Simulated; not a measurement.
Coupled-cluster diagnostics for RuCp(C5H4SiH3) (C10H12RuSi).

Geometry of the singlet (r2SCAN-D4/def2-SVP):

```xyz
24

Ru    0.115   -0.015    0.503
C     1.832    0.434    1.763
C     2.103    0.870    0.422
C     2.061   -0.282   -0.435
C     1.764   -1.430    0.375
C     1.622   -0.987    1.734
H     1.801    1.068    2.650
H     2.315    1.894    0.110
H     2.235   -0.285   -1.513
H     1.673   -2.458    0.021
H     1.405   -1.621    2.595
C    -1.456    0.212   -0.981
Si   -1.039    0.141   -2.796
C    -1.758   -0.909   -0.119
C    -1.899   -0.432    1.226
C    -1.685    0.986    1.217
C    -1.412    1.384   -0.134
H    -0.079    1.238   -3.130
H    -2.247    0.309   -3.667
H    -0.420   -1.180   -3.118
H    -1.864   -1.947   -0.439
H    -2.132   -1.040    2.100
H    -1.727    1.647    2.083
H    -1.209    2.403   -0.467
```

In the def2 sets Ru takes a core potential; there is no spin–orbit coupling. Correlated methods freeze 15 core orbitals; core or outer-core shells of Ru are correlated, in sets that lack core-valence functions.

Geometry of the charge 0 triplet (r2SCAN-D4/def2-SVP):

```xyz
24

Ru   -0.566   -0.264    0.630
C    -0.986   -2.468    0.737
C     0.208   -2.314   -0.041
C    -0.129   -1.681   -1.276
C    -1.500   -1.293   -1.188
C    -2.053   -1.830    0.022
H    -1.062   -2.990    1.691
H     1.192   -2.695    0.234
H     0.568   -1.404   -2.068
H    -2.060   -0.750   -1.950
H    -3.100   -1.777    0.323
C     0.937    1.541   -0.057
Si    1.963    1.565   -1.603
C    -0.442    1.938    0.083
C    -0.860    1.780    1.444
C     0.222    1.152    2.151
C     1.278    0.939    1.208
H     2.923    0.416   -1.598
H     2.771    2.821   -1.747
H     1.079    1.465   -2.807
H    -1.053    2.384   -0.703
H    -1.817    2.098    1.859
H     0.251    0.896    3.210
H     2.235    0.471    1.447
```

Task: Estimate the CCSD(T) correlation energy, the shares of MP2 and (T), T1 and the reference's ⟨S²⟩ for: charge 0, singlet, own geometry in def2-SVP; charge 0, triplet, own geometry in def2-SVP; and the rough time on 2 threads of AMD EPYC 7R13 on a shared host and a share (18 GiB) of an NVIDIA H100 80GB HBM3.

Result: 
| state | basis | correlation (eV) | MP2 share (%) | (T) share (%) | T1 | ⟨S²⟩ (pure) | wall time |
| --- | --- | --- | --- | --- | --- | --- | --- |
| charge 0, singlet, own geometry | def2-SVP | -55.342 | 95.3 | 4.7 | 0.021 | 0.00 (0.00) | 7.5 s |
| charge 0, triplet, own geometry | def2-SVP | -54.001 | 93.5 | 4.6 | 0.027 | 2.10 (2.00) | 82 s |
Customary marks for T1 are 0.02 (closed shells), 0.045 (open shells) and about 0.05 (3d metals). T1 exceeds 0.02 in 2 of 2 rows and 0.045 in 0; the higher it lies, the less the single-reference result can be trusted.
